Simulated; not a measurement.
The numbers below are computed, except where a source is named.
All-electron atom: Sb3+ in [Kr] 4d10 5s2. Level of theory: Dirac Kohn-Sham, exchange-only PBE, spin-unpolarised, spherical densities, point nucleus (a radial shooting solver on a logarithmic mesh with Libxc functionals).

Normalised radial functions P(r) = r R(r) (large component), r in bohr:

r,3d5/2,5s1/2
0.003015,0.0001,0.0542
0.003454,0.0002,0.0600
0.003957,0.0002,0.0661
0.00457,0.0004,0.0730
0.005236,0.0006,0.0796
0.006047,0.0008,0.0867
0.006928,0.0012,0.0933
0.008001,0.0019,0.0999
0.009167,0.0027,0.1053
0.01059,0.0041,0.1098
0.01213,0.0060,0.1123
0.0139,0.0087,0.1125
0.01605,0.0130,0.1095
0.01839,0.0187,0.1029
0.02123,0.0274,0.0910
0.02433,0.0392,0.0745
0.0281,0.0566,0.0510
0.03219,0.0795,0.0230
0.03717,0.1129,-0.0123
0.04259,0.1557,-0.0496
0.04879,0.2122,-0.0887
0.05635,0.2904,-0.1282
0.06456,0.3850,-0.1595
0.07456,0.5099,-0.1802
0.08542,0.6526,-0.1827
0.09865,0.8291,-0.1619
0.113,1.0156,-0.1176
0.1305,1.2250,-0.0457
0.1495,1.4212,0.0396
0.1713,1.5992,0.1305
0.1979,1.7465,0.2153
0.2267,1.8266,0.2654
0.2618,1.8310,0.2681
0.2999,1.7513,0.2128
0.3464,1.5816,0.0951
0.3969,1.3566,-0.0555
0.4583,1.0783,-0.2238
0.5251,0.8093,-0.3527
0.6016,0.5635,-0.4169
0.6948,0.3506,-0.3874
0.796,0.2032,-0.2623
0.9193,0.1017,-0.0466
1.053,0.0469,0.1993
1.216,0.0179,0.4567
1.394,0.0062,0.6553
1.609,0.0017,0.7862
1.844,0.0004,0.8207
2.112,0.0001,0.7723
2.44,0.0000,0.6517
2.795,0.0000,0.5028
3.228,0.0000,0.3424
3.698,0.0000,0.2124
4.271,0.0000,0.1114
4.893,0.0000,0.0521
5.651,0.0000,0.0195
6.474,0.0000,0.0064

3d5/2: eigenvalue -539.61 eV, 0 radial nodes, <r> = 0.307 bohr, 90 % of the charge inside 0.483 bohr. 5s1/2: eigenvalue -37.993 eV, 4 radial nodes at r = 0.0354, 0.141, 0.378, 0.944 bohr, <r> = 2.04 bohr, 90 % of the charge inside 2.94 bohr.

Run time: the run behind this needed 0.11 s on one thread (processor not recorded).
